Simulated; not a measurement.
All-electron atom: Ne V in [He] 2s2 3s2 (not the ground configuration).

All-electron calculation, scalar-relativistic Kohn-Sham, XLYP, spin-polarised, spherical densities, point nucleus. Program: a radial shooting solver on a logarithmic mesh with Libxc functionals.

Energy parts (hartree):
part                      energy
total                 -115.03045
kinetic                115.16424
electron-nucleus      -249.50485
Hartree                 27.80202
exchange-correlation    -8.49186

Orbitals (lengths in bohr, moments of r in powers of bohr; r(max) is where P^2 peaks; r(90%) holds 90 % of the orbital's charge):
| orbital | occ. | eigenvalue (hartree) | <1/r> | r(90%) | <r^2> | r(max) |
|---|---|---|---|---|---|---|
| 1s | 2 | -36.99032 | 9.661 | 0.281 | 0.03322 | 0.1025 |
| 2s | 2 | -5.89491 | 2.054 | 1.10 | 0.6042 | 0.6028 |
| 3s | 2 | -1.87988 | 0.7606 | 2.74 | 4.029 | 1.739 |

The highest occupied level is 3s at -51.154 eV. Summed over all electrons, <r^2> = 9.332 bohr^2, which gives a Langevin (diamagnetic) susceptibility term of -7.39 x 10^-6 cm^3/mol.

Cost: the run behind this took 0.06 s of wall time on one thread (processor not recorded).
